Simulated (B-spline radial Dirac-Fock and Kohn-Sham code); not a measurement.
**Neutral dubnium: differential elastic cross section for electrons at 34.2 keV**

These are calculated numbers from a B-spline atomic structure program; the model is relativistic (Dirac) partial waves in the static field of the Dirac-Fock atom with Furness-McCarthy exchange, without polarisation or absorption potentials.

```tsv
θ (°)	dσ/dΩ (a₀²/sr)	Sherman function
0	656	0.000
10	1.29	0.002
20	0.153	-0.003
30	0.0460	-0.027
40	0.0187	-0.021
50	0.00892	0.058
60	0.00481	0.186
70	0.00291	0.273
80	0.00199	0.212
90	0.00156	-0.018
100	0.00141	-0.306
110	0.00142	-0.506
120	0.00152	-0.572
130	0.00168	-0.539
140	0.00184	-0.453
150	0.00200	-0.344
160	0.00212	-0.230
170	0.00220	-0.115
180	0.00223	0.000
```

The total elastic cross section is 2.02 a₀², the first transport cross section 0.0403 a₀² and the second, weighted with (3/2) sin²θ, 0.0722 a₀². The mean deflection is ⟨1 − cos θ⟩ = 0.0199, and 0.51 % of the collisions scatter beyond 90°.

On this grid of angles the cross section has a minimum near 100°.
